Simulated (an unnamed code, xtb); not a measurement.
## Relative energy of two structures of CH3AlFO2

We compare a, a doublet given by its coordinates, with b, `[CH2][O][Al]([OH])[F]`, a doublet. Both are isolated molecules in the gas phase, relaxed with r2SCAN-D4/def2-SVP; the shapes shown needn't be the lowest conformers.

a (Å):

```yaml
atoms:
  - { symbol: C, position_ang: [-3.0157, 1.4871, 0.1369] }
  - { symbol: Al, position_ang: [-2.8234, -0.1960, 1.5969] }
  - { symbol: F, position_ang: [-2.3353, -1.6301, 0.9190] }
  - { symbol: O, position_ang: [-2.4476, 0.2027, 3.1936] }
  - { symbol: O, position_ang: [-4.0012, 0.7782, 0.7455] }
  - { symbol: H, position_ang: [-1.8780, -0.3077, 3.7743] }
  - { symbol: H, position_ang: [-2.8152, 2.5087, 0.4977] }
  - { symbol: H, position_ang: [-2.7764, 1.2493, -0.9127] }
```

Close contacts (Å): C1–Al2 2.24, C1–O5 1.36, Al2–F3 1.66, Al2–O4 1.69, Al2–O5 1.75, C1–H7 1.10, C1–H8 1.10, O4–H6 0.96.

b (Å):

```yaml
atoms:
  - { symbol: C, position_ang: [1.3500, -4.2808, 1.2902] }
  - { symbol: Al, position_ang: [1.1282, -1.4205, 1.3225] }
  - { symbol: F, position_ang: [2.2078, -0.1896, 1.5669] }
  - { symbol: O, position_ang: [1.7288, -2.9964, 1.4262] }
  - { symbol: O, position_ang: [-0.4995, -1.1344, 0.9880] }
  - { symbol: H, position_ang: [0.2906, -4.5221, 1.1528] }
  - { symbol: H, position_ang: [2.0970, -5.0428, 1.5259] }
  - { symbol: H, position_ang: [-0.9226, -0.2757, 0.9131] }
```

Question: Estimate which is lower in electronic energy at CCSD(T)/def2-SVP + ΔMP2/def2-TZVPP, and by roughly how much.

Answer: The CCSD(T)/def2-SVP + ΔMP2/def2-TZVPP calculation puts structure b lower, by 2.3 kcal/mol.

How the difference moves with the method:

| level | geometry | E(b) − E(a) (kcal/mol) | departure from the last row (kcal/mol) | job, with rough time for the two |
| --- | --- | --- | --- | --- |
| GFN2-xTB | GFN2-xTB | −9.1 | −6.8 | optimisation |
| HF/STO-3G | GFN2-xTB | +7.1 | +9.4 | single point, 0.3 s |
| r2SCAN-D4/def2-SVP//GFN2-xTB | GFN2-xTB | −1.5 | +0.8 | single point, 2.9 s |
| r2SCAN-D4/def2-SVP | r2SCAN-D4/def2-SVP | −2.0 | +0.3 | optimisation, 2.2 min |
| HF/def2-SVP | r2SCAN-D4/def2-SVP | −8.7 | −6.4 | part of the CCSD(T) run |
| MP2/def2-SVP | r2SCAN-D4/def2-SVP | −2.6 | −0.3 | part of the CCSD(T) run |
| CCSD(T)/def2-SVP | r2SCAN-D4/def2-SVP | −2.6 | −0.3 | single point |
| CCSD(T)/def2-SVP + ΔMP2/def2-TZVPP | r2SCAN-D4/def2-SVP | −2.3 |  | single point, 27 s |

HF/STO-3G puts the two in the other order. The largest departure from CCSD(T)/def2-SVP + ΔMP2/def2-TZVPP is that of HF/STO-3G, 9.4 kcal/mol. The last row adds to CCSD(T) the change of the MP2 difference between the two basis sets, here +0.3 kcal/mol.

With harmonic frequencies from r2SCAN-D4/def2-SVP (ideal gas, rigid rotor, one conformer each, 298.15 K, 1 atm): the zero-point term adds −0.7 kcal/mol; ΔH is −2.5 and ΔG −3.7 kcal/mol.

Open shells are spin-unrestricted. The correlated steps freeze 9 core orbitals. Mirror images aren't counted in ΔG. Run with the unnamed code, xtb 6.7.1; the last row on 2 threads of Intel(R) Xeon(R) 6975P-C (Granite Rapids) on a shared host.
